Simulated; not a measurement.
Calculated with an electronic-structure code (gas phase, PBE0-D4/def2-TZVP geometries, no zero-point term in ΔE). CBS: MP2 limit from def2 TZ/QZ plus the TZ coupled-cluster correction, frozen cores. Functionals use def2-TZVPP. B3LYP here is the variant with VWN-RPA as its local correlation; programs differ in this. Scalar relativity is left out up to krypton.

`C[NH][ZnH]` + dimethylamine → `C[N](C)[ZnH]` + CH₃NH₂  (ligand exchange at a Zn–N bond)

| level | ΔE (kJ/mol) | difference from CCSD(T)/CBS |
| --- | --- | --- |
| B3LYP-D4 | 1.9 | -0.6 |
| PBE0 | 4.0 | 1.5 |
| LC-ωPBE | 5.7 | 3.2 |
| HF/def2-SVP | 3.6 | 1.1 |
| HF/def2-TZVPP | 8.5 | 6.0 |
| CCSD/def2-TZVPP | 3.0 | 0.5 |
| CCSD(T)/def2-TZVPP | 1.6 | -0.9 |
| SCS-MP2/def2-QZVPP | 2.8 | 0.3 |
| MP2/CBS(def2) | 1.8 | -0.7 |
| CCSD/CBS(def2) | 3.9 | 1.4 |
| CCSD(T)/CBS | 2.5 | 0 |

(1) What do rigid-rotor, harmonic-oscillator terms from PBE0-D4/def2-TZVP frequencies (298.15 K, 1 bar) make of the CCSD(T)/CBS value? (Best estimate.)

Largest T1 diagnostic among the species: 0.015.

## Answers

(1) The calculation gave: ΔZPE = -0.8 kJ/mol, ΔH = +2.0 kJ/mol, ΔS = -12 J/(mol·K), ΔG = +5.7 kJ/mol.

In def2-TZVPP, CCSD(T) changes the Hartree–Fock value by −7.0 kJ/mol (the triples alone add −1.4 kJ/mol) and MP2 by −7.7 kJ/mol. At CCSD(T), def2-SVP lies −5.6 kJ/mol from the extrapolated value and def2-TZVPP −0.9 kJ/mol. Leaving LDA and LC-ωPBE aside and taking each functional with its dispersion term where it has one, the values, not all of them listed here, spread over 4.2 kJ/mol, from revPBE-D4 to ωB97X-V.

Wall times of runs on species here (7 to 11 atoms): CCSD(T)/def2-SVP single point (2 runs), 0.6 to 1.4 s each on 2 threads; PBE0-D4/def2-TZVPP single point (4 runs), 1.1 to 2.6 s each on 2 to 4 threads; MP2/def2-QZVPP single point (2 runs), 4.9 to 12 s each on 2 threads; PBE0-D4/def2-TZVP vibrational analysis (4 runs), 25 s to 2 min each on 2 to 4 threads. They ran on Arm Neoverse V2 or Intel Xeon Platinum 8581C (where recorded). Some hosts were shared with other jobs. The program was a development build.
